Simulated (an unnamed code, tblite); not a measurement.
Two members of one family (Series Cr(hfac)2L2), computed with the unnamed code in the gas phase. The two geometries come from different levels. HOMO and LUMO are taken over both spins. Singlets are spin-restricted. Names give formal oxidation states. The structures are stationary points that may keep the symmetry of their start. Remarks come from the PBE and PBE0 runs and from stability tests at other levels; not every state was tested. HOMO above LUMO (over both spins in singlets and doublets, within one spin in higher multiplets; at PBE or PBE0), or a gap under 0.15 eV within one spin, warns that the state may not be the lowest or that an electron is smeared out.

First: trans-Cr(H2O)2(hfac)2 (quintet, charge 0, PBE-D4/def2-SVP geometry).

```xyz
35

Cr   -0.060    0.143    0.028
O     1.944   -0.282    1.346
H     2.577    0.460    1.296
H     2.296   -0.931    0.702
O    -1.805   -0.546   -1.512
H    -2.684   -0.235   -1.219
H    -1.784   -1.483   -1.228
O     1.112   -0.783   -1.306
C     1.559   -0.266   -2.386
C     2.358   -1.260   -3.247
F     1.587   -2.310   -3.591
F     3.410   -1.729   -2.538
F     2.836   -0.700   -4.378
C     1.418    1.061   -2.816
C     0.741    2.030   -2.044
C     0.703    3.467   -2.606
F     0.085    4.309   -1.770
F     0.053    3.485   -3.793
F     1.960    3.923   -2.824
O     0.157    1.856   -0.928
H     1.870    1.361   -3.769
O    -0.906    1.063    1.547
C    -1.370    0.516    2.600
C    -1.901    1.528    3.633
F    -2.923    2.232    3.105
F    -0.928    2.394    3.980
F    -2.345    0.927    4.758
C    -1.449   -0.861    2.886
C    -1.049   -1.835    1.955
C    -1.217   -3.325    2.301
F    -0.036   -3.965    2.210
F    -2.071   -3.902    1.423
F    -1.706   -3.518    3.544
O    -0.571   -1.640    0.788
H    -1.859   -1.182    3.850
```

| level | HOMO (eV) | LUMO (eV) | gap (eV) |
| --- | --- | --- | --- |
| PBE-D4/def2-SVP | -3.99 | -3.72 | 0.26 |
| PBE0-D4/def2-SVP | -5.91 | -2.98 | 2.93 |

Metal–donor distances: 6 × O 1.97 to 2.44 Å. The relaxed triplet lies at -1.09 eV (LDA (SPW92)/def2-TZVP) to 0.04 eV (RPA@PBE/def2-SVP) from the quintet, so the order hangs on the level. Remarks: triplet lower at PBE, HOMO above LUMO (singlet), restricted SCF unstable in HF (singlet), spin-contaminated (⟨S²⟩ up to 2.56) (triplet).

Second: Cr(tmeda)(hfac)2 (quintet, charge 0, r2SCAN-D4/def2-SVP geometry).

Cartesian coordinates in Å:
```
Cr 0.1970 0.0758 -0.0164
N -0.0152 1.2181 -1.8512
C -0.2798 0.3465 -3.0096
C -1.1131 2.1966 -1.7325
C 1.2937 1.8997 -1.9660
C 2.4321 0.9495 -1.6274
N 2.3011 0.4419 -0.2411
C 2.7742 1.4306 0.7482
C 3.0720 -0.8054 -0.0580
H -0.3714 0.9522 -3.9308
H -1.2236 -0.1917 -2.8418
H 0.5110 -0.4023 -3.1337
H -1.1817 2.8109 -2.6495
H -0.9472 2.8332 -0.8563
H -2.0555 1.6507 -1.5852
H 1.2817 2.7461 -1.2617
H 1.4316 2.3167 -2.9841
H 3.4084 1.4535 -1.7667
H 2.4152 0.0788 -2.3006
H 3.8629 1.5851 0.6328
H 2.5612 1.0458 1.7547
H 2.2415 2.3821 0.6376
H 4.1515 -0.6087 -0.1926
H 2.8880 -1.1793 0.9585
H 2.7306 -1.5625 -0.7717
O -1.7178 -0.2742 0.0623
C -2.2433 -1.4428 -0.0156
C -3.6389 -1.4964 0.5849
F -4.4690 -0.6840 -0.0942
F -3.6175 -1.0781 1.8563
F -4.1609 -2.7298 0.5573
C -1.6741 -2.5796 -0.6006
C -0.3794 -2.5450 -1.1244
C 0.1490 -3.6931 -1.9623
F 1.3497 -4.0995 -1.5200
F 0.3190 -3.2856 -3.2407
F -0.6699 -4.7489 -1.9771
O 0.4653 -1.5847 -1.0177
H -2.2601 -3.4944 -0.6729
O -0.0012 1.7528 0.9353
C -0.5581 1.8228 2.1115
C -0.9905 3.2229 2.4634
F -1.8282 3.7212 1.5292
F 0.0730 4.0541 2.5020
F -1.6082 3.2972 3.6481
C -0.7628 0.7539 2.9813
C -0.2732 -0.5245 2.6790
C -0.6644 -1.7259 3.5069
F -1.3678 -2.6020 2.7575
F -1.4176 -1.4009 4.5669
F 0.4172 -2.3846 3.9589
O 0.4952 -0.8234 1.6733
H -1.3321 0.9086 3.8968
```

Problem. Estimate how these quantities change from the first to the second (second minus first).

Solution. 
| level | Δ HOMO (eV) | Δ LUMO (eV) | Δ gap (eV) |
| --- | --- | --- | --- |
| PBE-D4/def2-SVP | 0.69 | 0.43 | -0.26 |
| PBE0-D4/def2-SVP | 1.79 | 0.03 | -1.76 |

Metal–donor distances: 2 × N 2.15 to 2.17 Å, 4 × O 1.94 to 1.96 Å. Remarks: near-degenerate levels, triplet 0.35 eV lower at PBE0-D4/def2-SVP (not tabulated), HOMO above LUMO (singlet), restricted singlet, untested (singlet), spin-contaminated (⟨S²⟩ up to 2.67) (triplet).

Cost, on AMD EPYC 7R13 plus one NVIDIA H100 GPU: PBE-D4/def2-SVP single point in the unnamed code (4 runs, 35 to 53 atoms), 7 to 12 s each on one NVIDIA H100 GPU, with 2 threads; PBE0-D4/def2-SVP single point in the unnamed code (4 runs, 35 to 53 atoms), 9 to 15 s each on one NVIDIA H100 GPU, with 2 threads; PBE-D4/def2-TZVP single point in the unnamed code (3 runs, 35 atoms), 13 to 28 s each on one NVIDIA H100 GPU, with 2 threads; PBE-D4/def2-SVP relaxation in the unnamed code (35 atoms), 2.2 min on one NVIDIA H100 GPU, with 2 threads; r2SCAN-D4/def2-SVP relaxation in the unnamed code (53 atoms), 3.2 min on one NVIDIA H100 GPU, with 2 threads. This isn't a like-for-like benchmark. The hosts and some GPUs were shared, and the unnamed code was a development build.
